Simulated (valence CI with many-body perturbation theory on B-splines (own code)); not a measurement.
Values are calculated unless marked as measured or tabulated.
# Rg XCVI: what each term of the Hamiltonian does

Level of theory: valence CI with perturbative core correlation (CI+MBPT): six valence electrons over a frozen Dirac-Fock core [Ne], radial functions for each j: 9 s, 9 p, 8 d, 6 f, 3 g, 1 h, with the one-electron correlation potential Σ1 (screened to all orders), the two-electron term Σ2, the three-electron term Σ3, Breit, model QED; selected single and double excitations, second order for the rest, scaled by the run's own slope (own B-spline code, finite nucleus).

No measured spectrum was set against this ion. As an estimate, large intervals hold to a few tenths of a per cent, small ones and those within an open d or f shell to about a per cent. Among the levels kept, up to 1700 cm⁻¹ of a level comes from second order outside the variational space, and about a tenth of that is noise between levels of different J, which matters for small intervals. The start configuration was taken from a lighter ion of the sequence.

Each rung adds one term. CI alone is the Dirac-Coulomb CI over the frozen core; QED comes last and gives the full result, which names the levels. Energies are above (3s^2 3p1/2^2 3p3/2^2) J=2 on the same rung, in eV.

Levels are named by their leading jj configuration (3d3/2^4 stands for four electrons in 3d with j = 3/2), which in mixed levels can hold well under half, so a name can repeat and another be missing.

```csv
Level,CI alone,+ Σ1,+ Σ2,+ Σ3,+ Breit,Full
(3s^2 3p1/2^2 3p3/2^2) J=0,31.8,31.8,31.7,31.7,34.0,33.9
(3s^2 3p1/2^2 3p3/2 3d3/2) J=2,408.2,407.8,407.2,406.7,407.4,401.3
(3s^2 3p1/2^2 3p3/2 3d3/2) J=3,424.7,424.3,423.8,423.2,421.9,415.8
(3s^2 3p1/2^2 3p3/2 3d3/2) J=1,423.5,423.1,422.5,422.0,423.3,417.1
(3s^2 3p1/2^2 3p3/2 3d3/2) J=0,421.9,421.5,421.1,420.6,424.2,418.1
(3s^2 3p1/2^2 3d3/2^2) J=2,834.0,833.2,832.2,831.0,832.6,820.4
(3s^2 3p1/2^2 3d3/2^2) J=0,874.9,874.1,873.2,872.0,877.8,865.6
(3s^2 3p1/2^2 3p3/2 3d5/2) J=4,939.6,939.7,939.3,938.7,928.0,923.0
(3s^2 3p1/2^2 3p3/2 3d5/2) J=2,954.9,954.9,954.3,953.6,944.7,939.7
(3s^2 3p1/2^2 3p3/2 3d5/2) J=3,984.1,984.1,983.3,982.4,972.5,967.5
(3s^2 3p1/2^2 3p3/2 3d5/2) J=1,1001.9,1001.9,1001.2,1000.2,993.4,988.3
(3s^2 3p1/2^2 3d3/2 3d5/2) J=3,1375.6,1375.2,1374.0,1372.7,1364.0,1352.9
(3s^2 3p1/2^2 3d3/2 3d5/2) J=2,1393.0,1392.6,1391.4,1390.1,1382.0,1370.9
(3s^2 3p1/2^2 3d3/2 3d5/2) J=4,1401.9,1401.5,1400.4,1399.0,1387.0,1375.8
(3s^2 3p1/2^2 3d3/2 3d5/2) J=1,1400.8,1400.4,1399.2,1397.8,1393.3,1382.2
(3s^2 3p1/2^2 3d5/2^2) J=4,1931.2,1931.2,1930.0,1928.5,1908.6,1898.6
(3s^2 3p1/2^2 3d5/2^2) J=2,1945.7,1945.7,1944.4,1942.9,1926.4,1916.3
(3s^2 3p1/2^2 3d5/2^2) J=0,1984.5,1984.5,1983.4,1981.9,1969.7,1959.7
(3s^2 3p1/2 3p3/2^3) J=1,2836.2,2836.9,2837.7,2837.5,2807.5,2807.1
```

Question: How does the ionisation energy move along the ladder, and which term matters most?

Answer: CI alone 15614, + Σ1 15615, + Σ2 15615, + Σ3 15614, + Breit 15596, + QED 15590 eV. The largest step is Breit, -19 eV.

The calculation behind this needed 6.8 min on one thread of Intel Xeon at 2.3 GHz. The host was shared, so the time is rough.
